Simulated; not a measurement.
Values are calculated unless marked as measured or tabulated.
Bh+, 106 electrons, occupied as [Rn] 5f14 6d4 7s2. Code: a radial shooting solver on a logarithmic mesh with Libxc functionals. Model: scalar-relativistic Kohn-Sham, BP86, spin-unpolarised, spherical densities, point nucleus.

Normalised radial functions P(r) = r R(r), r in bohr:

| r | 6s | 6p | 7s |
|---|---|---|---|
| 0.0007645 | 0.1089 | 0.0030 | 0.0385 |
| 0.001053 | 0.1271 | 0.0050 | 0.0449 |
| 0.00145 | 0.1456 | 0.0081 | 0.0515 |
| 0.002013 | 0.1628 | 0.0133 | 0.0576 |
| 0.002772 | 0.1744 | 0.0214 | 0.0616 |
| 0.003817 | 0.1752 | 0.0341 | 0.0619 |
| 0.005299 | 0.1572 | 0.0539 | 0.0555 |
| 0.007297 | 0.1124 | 0.0821 | 0.0397 |
| 0.01013 | 0.0321 | 0.1206 | 0.0113 |
| 0.01395 | -0.0763 | 0.1642 | -0.0270 |
| 0.01921 | -0.1895 | 0.2008 | -0.0670 |
| 0.02667 | -0.2525 | 0.2030 | -0.0892 |
| 0.03673 | -0.1868 | 0.1331 | -0.0659 |
| 0.05098 | 0.0413 | -0.0313 | 0.0148 |
| 0.07021 | 0.2981 | -0.2212 | 0.1055 |
| 0.09669 | 0.3069 | -0.2707 | 0.1079 |
| 0.1342 | -0.0956 | -0.0235 | -0.0352 |
| 0.1848 | -0.4739 | 0.3304 | -0.1672 |
| 0.2545 | -0.1733 | 0.2952 | -0.0556 |
| 0.3534 | 0.5618 | -0.2611 | 0.2016 |
| 0.4866 | 0.4887 | -0.5529 | 0.1499 |
| 0.6755 | -0.5458 | 0.0213 | -0.2265 |
| 0.9303 | -1.1897 | 0.8211 | -0.3364 |
| 1.281 | -0.9118 | 1.0222 | 0.0527 |
| 1.778 | -0.3514 | 0.6475 | 0.5584 |
| 2.449 | -0.0714 | 0.2422 | 0.7165 |
| 3.373 | -0.0066 | 0.0507 | 0.5148 |
| 4.682 | -0.0002 | 0.0047 | 0.2126 |
| 6.448 | 0.0000 | 0.0002 | 0.0486 |
| 8.951 | 0.0000 | 0.0000 | 0.0050 |
| 12.33 | 0.0000 | 0.0000 | 0.0002 |

6s: eigenvalue -108.05 eV, 5 radial nodes at r = 0.0112, 0.0486, 0.126, 0.275, 0.577 bohr, <r> = 1.05 bohr, 90 % of the charge inside 1.48 bohr. 6p: eigenvalue -53.275 eV, 4 radial nodes at r = 0.0484, 0.137, 0.308, 0.670 bohr, <r> = 1.33 bohr, 90 % of the charge inside 1.90 bohr. 7s: eigenvalue -15.211 eV, 6 radial nodes at r = 0.0112, 0.0485, 0.126, 0.273, 0.560, 1.24 bohr, <r> = 2.68 bohr, 90 % of the charge inside 3.86 bohr.

Timing: the run behind this took 0.29 s of wall time on one thread (processor not recorded).
